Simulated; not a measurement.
C$_{3}$H$_{5}$FSn, SMILES `FC1=[CH][SnH2][CH2]1`. The species carries charge 0 and has multiplicity 1. Correlated methods include outer-core shells of Sn, which these sets cover unevenly. Sn takes the def2 core potential.

```json
{"atom": "F1", "x (Å)": "0.148", "y (Å)": "0.493", "z (Å)": "-2.401"}
{"atom": "C2", "x (Å)": "-0.056", "y (Å)": "0.241", "z (Å)": "-1.099"}
{"atom": "C3", "x (Å)": "-1.247", "y (Å)": "0.264", "z (Å)": "-0.495"}
{"atom": "Sn4", "x (Å)": "-0.338", "y (Å)": "-0.245", "z (Å)": "1.352"}
{"atom": "C5", "x (Å)": "1.129", "y (Å)": "-0.091", "z (Å)": "-0.249"}
{"atom": "H6", "x (Å)": "-2.197", "y (Å)": "0.484", "z (Å)": "-0.962"}
{"atom": "H7", "x (Å)": "-0.640", "y (Å)": "-1.794", "z (Å)": "1.995"}
{"atom": "H8", "x (Å)": "-0.292", "y (Å)": "0.940", "z (Å)": "2.577"}
{"atom": "H9", "x (Å)": "1.857", "y (Å)": "0.719", "z (Å)": "-0.175"}
{"atom": "H10", "x (Å)": "1.637", "y (Å)": "-1.010", "z (Å)": "-0.543"}
```

(1) Give the diagnostics of a CCSD(T)/def2-TZVPP run (frozen core, the Gaussian-basis code of the program). (Estimate.)

## Answers

(1) The calculation gave: T1 = 0.0134, largest single amplitude 0.027, largest double 0.058, (T) share of the correlation energy 3.8 %, 9 CCSD cycles. The RHF solution is stable towards an unrestricted one. T1 lies under the customary mark of 0.02 for closed shells.
